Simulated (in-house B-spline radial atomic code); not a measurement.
Whole-atom quantities along the 66-electron series, configuration [Kr] 4d10 4f14 5s2 5p4. Breit and QED terms are first order and not part of the total energy; the density at the nucleus is averaged over the nuclear charge. Computed with a radial B-spline atomic code at the basis-set limit: Dirac-Hartree-Fock, average of the configuration, finite nuclei.

```json
{"ion": "Pa25+", "Z": "91", "E/Z² (Eh)": "-3.2638", "Σ<r²> (bohr²)": "8.1091", "n(0)/Z³ (bohr⁻³)": "6.6895", "Lamb diamagnetic shielding (ppm)": "13269.1", "repulsion over attraction": "0.119", "Breit energy (eV)": "952.64", "self-energy (eV)": "879.38", "vacuum polarisation (eV)": "-204.42", "Dirac less non-relativistic energy (Eh)": "-2264.39"}
{"ion": "U26+", "Z": "92", "E/Z² (Eh)": "-3.2822", "Σ<r²> (bohr²)": "7.7863", "n(0)/Z³ (bohr⁻³)": "6.9213", "Lamb diamagnetic shielding (ppm)": "13511.9", "repulsion over attraction": "0.11762", "Breit energy (eV)": "990.91", "self-energy (eV)": "921.77", "vacuum polarisation (eV)": "-217.44", "Dirac less non-relativistic energy (Eh)": "-2385"}
{"ion": "Np27+", "Z": "93", "E/Z² (Eh)": "?", "Σ<r²> (bohr²)": "?", "n(0)/Z³ (bohr⁻³)": "?", "Lamb diamagnetic shielding (ppm)": "?", "repulsion over attraction": "?", "Breit energy (eV)": "?", "self-energy (eV)": "?", "vacuum polarisation (eV)": "?", "Dirac less non-relativistic energy (Eh)": "?"}
{"ion": "Pu28+", "Z": "94", "E/Z² (Eh)": "-3.3194", "Σ<r²> (bohr²)": "7.1963", "n(0)/Z³ (bohr⁻³)": "7.621", "Lamb diamagnetic shielding (ppm)": "14011.9", "repulsion over attraction": "0.11487", "Breit energy (eV)": "1071.29", "self-energy (eV)": "1012.64", "vacuum polarisation (eV)": "-246.62", "Dirac less non-relativistic energy (Eh)": "-2644.24"}
{"ion": "Am29+", "Z": "95", "E/Z² (Eh)": "-3.3382", "Σ<r²> (bohr²)": "6.9261", "n(0)/Z³ (bohr⁻³)": "8.0109", "Lamb diamagnetic shielding (ppm)": "14268.6", "repulsion over attraction": "0.11351", "Breit energy (eV)": "1113.41", "self-energy (eV)": "1061.25", "vacuum polarisation (eV)": "-262.69", "Dirac less non-relativistic energy (Eh)": "-2782.85"}
{"ion": "Cm30+", "Z": "96", "E/Z² (Eh)": "-3.357", "Σ<r²> (bohr²)": "6.6709", "n(0)/Z³ (bohr⁻³)": "8.5159", "Lamb diamagnetic shielding (ppm)": "14531", "repulsion over attraction": "0.11214", "Breit energy (eV)": "1156.95", "self-energy (eV)": "1112.11", "vacuum polarisation (eV)": "-280.13", "Dirac less non-relativistic energy (Eh)": "-2928.41"}
{"ion": "Bk31+", "Z": "97", "E/Z² (Eh)": "?", "Σ<r²> (bohr²)": "?", "n(0)/Z³ (bohr⁻³)": "?", "Lamb diamagnetic shielding (ppm)": "?", "repulsion over attraction": "?", "Breit energy (eV)": "?", "self-energy (eV)": "?", "vacuum polarisation (eV)": "?", "Dirac less non-relativistic energy (Eh)": "?"}
{"ion": "Cf32+", "Z": "98", "E/Z² (Eh)": "?", "Σ<r²> (bohr²)": "?", "n(0)/Z³ (bohr⁻³)": "?", "Lamb diamagnetic shielding (ppm)": "?", "repulsion over attraction": "?", "Breit energy (eV)": "?", "self-energy (eV)": "?", "vacuum polarisation (eV)": "?", "Dirac less non-relativistic energy (Eh)": "?"}
{"ion": "Es33+", "Z": "99", "E/Z² (Eh)": "-3.4141", "Σ<r²> (bohr²)": "5.9836", "n(0)/Z³ (bohr⁻³)": "9.9468", "Lamb diamagnetic shielding (ppm)": "15346.5", "repulsion over attraction": "0.10808", "Breit energy (eV)": "1295.83", "self-energy (eV)": "1278.78", "vacuum polarisation (eV)": "-338.86", "Dirac less non-relativistic energy (Eh)": "-3403.95"}
{"ion": "Fm34+", "Z": "100", "E/Z² (Eh)": "-3.4334", "Σ<r²> (bohr²)": "5.7776", "n(0)/Z³ (bohr⁻³)": "10.46", "Lamb diamagnetic shielding (ppm)": "15629.3", "repulsion over attraction": "0.10674", "Breit energy (eV)": "1345.09", "self-energy (eV)": "1339.46", "vacuum polarisation (eV)": "-361.04", "Dirac less non-relativistic energy (Eh)": "-3576.8"}
{"ion": "Md35+", "Z": "101", "E/Z² (Eh)": "-3.4528", "Σ<r²> (bohr²)": "5.5817", "n(0)/Z³ (bohr⁻³)": "11.042", "Lamb diamagnetic shielding (ppm)": "15918.5", "repulsion over attraction": "0.1054", "Breit energy (eV)": "1395.95", "self-energy (eV)": "1403", "vacuum polarisation (eV)": "-384.89", "Dirac less non-relativistic energy (Eh)": "-3757.72"}
{"ion": "No36+", "Z": "102", "E/Z² (Eh)": "-3.4724", "Σ<r²> (bohr²)": "5.3954", "n(0)/Z³ (bohr⁻³)": "11.664", "Lamb diamagnetic shielding (ppm)": "16214.2", "repulsion over attraction": "0.10406", "Breit energy (eV)": "1448.46", "self-energy (eV)": "1469.57", "vacuum polarisation (eV)": "-410.39", "Dirac less non-relativistic energy (Eh)": "-3946.82"}
```

**Question.** Fill in the row of Np27+.

**Answer.** E/Z² (Eh): -3.3009; Σ<r²> (bohr²): 7.4825; n(0)/Z³ (bohr⁻³): 7.3576; Lamb diamagnetic shielding (ppm): 13760.8; repulsion over attraction: 0.11624; Breit energy (eV): 1030.55; self-energy (eV): 966.2; vacuum polarisation (eV): -231.86; Dirac less non-relativistic energy (Eh): -2512.37.

**Question.** Fill in the row of Bk31+.

**Answer.** E/Z² (Eh): -3.376; Σ<r²> (bohr²): 6.4294; n(0)/Z³ (bohr⁻³): 8.9746; Lamb diamagnetic shielding (ppm): 14797.6; repulsion over attraction: 0.11078; Breit energy (eV): 1201.81; self-energy (eV): 1165.25; vacuum polarisation (eV): -298.49; Dirac less non-relativistic energy (Eh): -3080.04.

**Question.** Fill in the row of Cf32+.

**Answer.** E/Z² (Eh): -3.395; Σ<r²> (bohr²): 6.2006; n(0)/Z³ (bohr⁻³): 9.4341; Lamb diamagnetic shielding (ppm): 15069.2; repulsion over attraction: 0.10943; Breit energy (eV): 1248.07; self-energy (eV): 1220.76; vacuum polarisation (eV): -317.97; Dirac less non-relativistic energy (Eh): -3238.33.

**Question.** With what power of Z does the column «vacuum polarisation (eV)» change over this range?

**Answer.** A fit of the logarithm of its size against log Z from Z = 91 to 102 has slope 6.11.

Run times: 24 timed runs behind this took 0.06 to 1.2 s of wall time each (median 0.56 s), on one thread (processor not recorded).
